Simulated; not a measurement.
Calculation: B3LYP-D3(BJ)/def2-TZVP. The run starts from the drawn structure O1[SiH]=[SiH][SiH2]1. The four-membered ring and all Si–H bonds are kept, while the two Si atoms bonded to O draw closer across the ring. No frequencies were computed at this level; a stability line speaks of the orbitals, not of the geometry.

Input:
```yaml
crystal:
  periodic: [false, false, false]
  atoms:
    - { symbol: O, position_ang: [0.297093, -0.7448, 0.748161] }
    - { symbol: Si, position_ang: [1.197745, 0.582685, 0.900511] }
    - { symbol: Si, position_ang: [-0.49488, 1.671877, -0.310024] }
    - { symbol: Si, position_ang: [-0.953327, -0.614953, -0.417025] }
    - { symbol: H, position_ang: [2.30839, -0.015526, 1.669867] }
    - { symbol: H, position_ang: [0.287838, 1.950663, -1.580195] }
    - { symbol: H, position_ang: [-0.539545, -1.684176, -1.335618] }
    - { symbol: H, position_ang: [-2.103314, -1.14577, 0.324323] }
basis:
  gaussian: { orbitals: def2-tzvp }
hamiltonian:
  xc: b3lyp
  dispersion: d3bj
relax:
  max_steps: 150
```

Output:

```
WARN dft: RAYON_NUM_THREADS=2 ignored (pool sized by the plan → 2); use --threads N
Functional definition: B3LYP
1110 factors; their error is unknown
mean field evaluation 1: about -25740.0150 eV, gradient 6.3e1 eV
mean field evaluation 2: about -25651.6134 eV, gradient 1.9e2 eV
mean field evaluation 4: about -25746.7945 eV, gradient 1.3e1 eV
mean field evaluation 8: about -25747.4280 eV, gradient 2.5e-1 eV
mean field evaluation 16: about -25747.5053 eV, gradient 4.5e-4 eV
mean field -25747.50528179 eV, -946.2033668199 hartree, gradient 1.7e-5 eV, S^2 0.000000; 0 other end points of the search recorded, 0 dependent functions left out
reference -25747.50554334 eV, -946.2033764317 hartree; 27, 27 occupied and 139, 139 virtual orbitals, 1110 factors
relax step   1: F+E_penalty+E_count = -25747.96448695 eV  Δ(F+E_penalty+E_count) = +0.000e0 eV  max|allowed force component| = 1.556e0 eV/Å  Δτ_max = 0.0000 Å  (31 SCF iters, accepted)
these checks for a lower state are left out or cut short: starts, cluster_reference, orbital_swaps, neighbouring_geometries, increment
1110 factors; their error is unknown
mean field -25748.09326422 eV, -946.2249747757 hartree, gradient 2.0e-5 eV, S^2 0.000000; 0 other end points of the search recorded, 0 dependent functions left out
reference -25748.09353032 eV, -946.2249845545 hartree; 27, 27 occupied and 139, 139 virtual orbitals, 1110 factors
relax step   2: F+E_penalty+E_count = -25748.53831609 eV  Δ(F+E_penalty+E_count) = -5.738e-1 eV  max|allowed force component| = 7.122e-1 eV/Å  Δτ_max = 0.1905 Å  (37 SCF iters, accepted)
these checks for a lower state are left out or cut short: starts, cluster_reference, orbital_swaps, neighbouring_geometries, increment
1110 factors; their error is unknown
mean field evaluation 32: about -25748.2000 eV, gradient 1.3e-3 eV
mean field -25748.19997582 eV, -946.2288963546 hartree, gradient 1.7e-5 eV, S^2 0.000000; 0 other end points of the search recorded, 0 dependent functions left out
reference -25748.20024242 eV, -946.2289061520 hartree; 27, 27 occupied and 139, 139 virtual orbitals, 1110 factors
relax step   3: F+E_penalty+E_count = -25748.63945769 eV  Δ(F+E_penalty+E_count) = -1.011e-1 eV  max|allowed force component| = 6.066e-1 eV/Å  Δτ_max = 0.1429 Å  (32 SCF iters, accepted)
these checks for a lower state are left out or cut short: starts, cluster_reference, orbital_swaps, neighbouring_geometries, increment
1110 factors; their error is unknown
mean field -25748.26834384 eV, -946.2314088329 hartree, gradient 7.6e-6 eV, S^2 0.000000; 0 other end points of the search recorded, 0 dependent functions left out
reference -25748.26861157 eV, -946.2314186719 hartree; 27, 27 occupied and 139, 139 virtual orbitals, 1110 factors
relax step   4: F+E_penalty+E_count = -25748.70911854 eV  Δ(F+E_penalty+E_count) = -6.966e-2 eV  max|allowed force component| = 4.047e-1 eV/Å  Δτ_max = 0.0864 Å  (33 SCF iters, accepted)
these checks for a lower state are left out or cut short: starts, cluster_reference, orbital_swaps, neighbouring_geometries, increment
1110 factors; their error is unknown
mean field -25748.29161242 eV, -946.2322639377 hartree, gradient 2.1e-5 eV, S^2 0.000000; 0 other end points of the search recorded, 0 dependent functions left out
reference -25748.29187913 eV, -946.2322737390 hartree; 27, 27 occupied and 139, 139 virtual orbitals, 1110 factors
relax step   5: F+E_penalty+E_count = -25748.73388151 eV  Δ(F+E_penalty+E_count) = -2.476e-2 eV  max|allowed force component| = 2.077e-1 eV/Å  Δτ_max = 0.0519 Å  (33 SCF iters, accepted)
these checks for a lower state are left out or cut short: starts, cluster_reference, orbital_swaps, neighbouring_geometries, increment
1110 factors; their error is unknown
mean field -25748.29160623 eV, -946.2322637101 hartree, gradient 1.4e-5 eV, S^2 0.000000; 0 other end points of the search recorded, 0 dependent functions left out
reference -25748.29187245 eV, -946.2322734934 hartree; 27, 27 occupied and 139, 139 virtual orbitals, 1110 factors
relax step   6: F+E_penalty+E_count = -25748.73354819 eV  Δ(F+E_penalty+E_count) = +3.333e-4 eV  max|allowed force component| = 2.123e-1 eV/Å  Δτ_max = 0.0945 Å  (32 SCF iters, rejected (line search))
these checks for a lower state are left out or cut short: starts, cluster_reference, orbital_swaps, neighbouring_geometries, increment
1110 factors; their error is unknown
mean field -25748.29783891 eV, -946.2324927569 hartree, gradient 2.3e-5 eV, S^2 0.000000; 0 other end points of the search recorded, 0 dependent functions left out
reference -25748.29810619 eV, -946.2325025790 hartree; 27, 27 occupied and 139, 139 virtual orbitals, 1110 factors
relax step   7: F+E_penalty+E_count = -25748.73985006 eV  Δ(F+E_penalty+E_count) = -5.969e-3 eV  max|allowed force component| = 4.899e-2 eV/Å  Δτ_max = 0.0461 Å  (32 SCF iters, accepted)
these checks for a lower state are left out or cut short: starts, cluster_reference, orbital_swaps, neighbouring_geometries, increment
1110 factors; their error is unknown
mean field evaluation 64: about -25748.2177 eV, gradient 8.2e-1 eV
mean field -25748.29885191 eV, -946.2325299840 hartree, gradient 2.1e-5 eV, S^2 0.000000; 0 other end points of the search recorded, 0 dependent functions left out
reference -25748.29911966 eV, -946.2325398234 hartree; 27, 27 occupied and 139, 139 virtual orbitals, 1110 factors
relax step   8: F+E_penalty+E_count = -25748.74072607 eV  Δ(F+E_penalty+E_count) = -8.760e-4 eV  max|allowed force component| = 3.527e-2 eV/Å  Δτ_max = 0.0199 Å  (32 SCF iters, accepted)
these checks for a lower state are left out or cut short: starts, cluster_reference, orbital_swaps, neighbouring_geometries, increment
1110 factors; their error is unknown
mean field -25748.29524183 eV, -946.2323973158 hartree, gradient 2.3e-5 eV, S^2 0.000000; 0 other end points of the search recorded, 0 dependent functions left out
reference -25748.29551018 eV, -946.2324071777 hartree; 27, 27 occupied and 139, 139 virtual orbitals, 1110 factors
relax step   9: F+E_penalty+E_count = -25748.73705126 eV  Δ(F+E_penalty+E_count) = +3.675e-3 eV  max|allowed force component| = 1.984e-1 eV/Å  Δτ_max = 0.0294 Å  (32 SCF iters, rejected (line search))
these checks for a lower state are left out or cut short: starts, cluster_reference, orbital_swaps, neighbouring_geometries, increment
1110 factors; their error is unknown
mean field -25748.29959575 eV, -946.2325573194 hartree, gradient 2.0e-5 eV, S^2 0.000000; 0 other end points of the search recorded, 0 dependent functions left out
reference -25748.29986387 eV, -946.2325671726 hartree; 27, 27 occupied and 139, 139 virtual orbitals, 1110 factors
relax step  10: F+E_penalty+E_count = -25748.74130010 eV  Δ(F+E_penalty+E_count) = -5.740e-4 eV  max|allowed force component| = 2.359e-2 eV/Å  Δτ_max = 0.0142 Å  (32 SCF iters, accepted)
these checks for a lower state are left out or cut short: starts, cluster_reference, orbital_swaps, neighbouring_geometries, increment
1110 factors; their error is unknown
mean field -25748.30008112 eV, -946.2325751566 hartree, gradient 2.1e-5 eV, S^2 0.000000; 0 other end points of the search recorded, 0 dependent functions left out
reference -25748.30034962 eV, -946.2325850237 hartree; 27, 27 occupied and 139, 139 virtual orbitals, 1110 factors
relax step  11: F+E_penalty+E_count = -25748.74154482 eV  Δ(F+E_penalty+E_count) = -2.447e-4 eV  max|allowed force component| = 1.052e-2 eV/Å  Δτ_max = 0.0242 Å  (33 SCF iters, accepted)
these checks for a lower state are left out or cut short: starts, cluster_reference, orbital_swaps, neighbouring_geometries, increment
1110 factors; their error is unknown
mean field evaluation 96: about -25748.3001 eV, gradient 1.7e-5 eV
mean field -25748.30010906 eV, -946.2325761833 hartree, gradient 1.7e-5 eV, S^2 0.000000; 0 other end points of the search recorded, 0 dependent functions left out
reference -25748.30037755 eV, -946.2325860500 hartree; 27, 27 occupied and 139, 139 virtual orbitals, 1110 factors
relax step  12: F+E_penalty+E_count = -25748.74156434 eV  Δ(F+E_penalty+E_count) = -1.952e-5 eV  max|allowed force component| = 6.334e-3 eV/Å  Δτ_max = 0.0044 Å  (25 SCF iters, accepted)
1110 factors; their error is unknown
mean field -25748.30010906 eV, -946.2325761833 hartree, gradient 1.7e-5 eV, S^2 0.000000; 1 other end points of the search recorded, 0 dependent functions left out
reference -25748.30037755 eV, -946.2325860500 hartree; 27, 27 occupied and 139, 139 virtual orbitals, 1110 factors
Total energy: -25748.74183283 eV, -946.2488092323 hartree
Atom 0 at     0.273340    -1.002942     0.938953 Å, force    -0.002385     0.002602    -0.002099 eV/Å
Atom 1 at     1.154013     0.378954     0.778395 Å, force    -0.002296    -0.000260     0.005977 eV/Å
Atom 2 at    -0.368280     1.621278    -0.304934 Å, force     0.004122     0.003999     0.000704 eV/Å
Atom 3 at    -0.893218    -0.714524    -0.298363 Å, force     0.004968    -0.006334    -0.002930 eV/Å
Atom 4 at     2.358063     0.325908     1.654633 Å, force     0.000891     0.000418    -0.001584 eV/Å
Atom 5 at     0.297231     2.075126    -1.565746 Å, force    -0.003920    -0.003370     0.000176 eV/Å
Atom 6 at    -0.601198    -1.599777    -1.449123 Å, force    -0.001123     0.000522    -0.001937 eV/Å
Atom 7 at    -2.219950    -1.084022     0.246183 Å, force    -0.000259     0.002423     0.001692 eV/Å
Dipole moment:     0.235021     0.012571    -0.012594 e Å
```

Cost: about 100 core-seconds (a rough figure).
